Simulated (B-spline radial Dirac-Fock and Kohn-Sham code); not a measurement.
Calculated with a B-spline atomic structure program, using Dirac-Fock orbitals of the configuration average with a finite nucleus.

Question: This computed X-ray form factor belongs to an atom or ion in its tabulated ground configuration. Which?

```
sin θ/λ (Å⁻¹)      f₀
         0.15  66.351
         0.25  63.613
          1.1  31.236
          1.4  24.545
          1.6  21.265
            2  16.871
            3  11.769
          3.5   9.869
            4   8.199
```

Answer: Ac²¹⁺, with 68 electrons in [Xe] 4f14. f₀ tends to the number of electrons as s goes to zero, which the first rows give only roughly, and the rate of fall reflects the nuclear charge, 89.

Question: This computed X-ray form factor belongs to an atom or ion in its tabulated ground configuration. Which?

```
sin θ/λ (Å⁻¹)      f₀
         0.04  10.996
         0.06  10.991
          0.1  10.975
         0.15  10.945
         0.22  10.883
         0.34  10.724
         0.98   9.128
         1.21   8.421
         3.49   3.064
```

Answer: Mo³¹⁺, with 11 electrons in [Ne] 3s1. f₀ tends to the number of electrons as s goes to zero, which the first rows give only roughly, and the rate of fall reflects the nuclear charge, 42.
